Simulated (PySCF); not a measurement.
## Dipole response of Fr⁺ (francium, charge +1)

[Rn], closed-shell 1S. All numbers are calculated (PySCF 2.14, scalar relativity by spin-free X2C-1e, in ANO-RCC-VTZP). Coupled (time-dependent) response in atomic units; α is the mean over directions. The basis has no added diffuse functions, which lowers α and C₆.

```tsv
method	mean α (bohr³)	C₆ (like pair)	S(−4)
PBE0	17.03	165.4	40.10
```

S(−4) is the Cauchy moment in α(ω) = α(0) + S(−4) ω² + …

α(iu) at PBE0:

```json
{"u (hartree)": "0", "α(iu) (bohr³)": "17.03"}
{"u (hartree)": "0.0500", "α(iu) (bohr³)": "16.93"}
{"u (hartree)": "0.100", "α(iu) (bohr³)": "16.64"}
{"u (hartree)": "0.200", "α(iu) (bohr³)": "15.61"}
{"u (hartree)": "0.300", "α(iu) (bohr³)": "14.22"}
{"u (hartree)": "0.500", "α(iu) (bohr³)": "11.31"}
{"u (hartree)": "0.750", "α(iu) (bohr³)": "8.390"}
{"u (hartree)": "1.00", "α(iu) (bohr³)": "6.359"}
{"u (hartree)": "1.50", "α(iu) (bohr³)": "3.978"}
{"u (hartree)": "2.00", "α(iu) (bohr³)": "2.738"}
{"u (hartree)": "3.00", "α(iu) (bohr³)": "1.552"}
{"u (hartree)": "5.00", "α(iu) (bohr³)": "0.7085"}
```

For an ion, C₆ is the dispersion term alone; charge-induced terms of lower order in 1/R come first.

Spin-orbit coupling, which splits the p, d and f shells strongly at this Z, is absent.
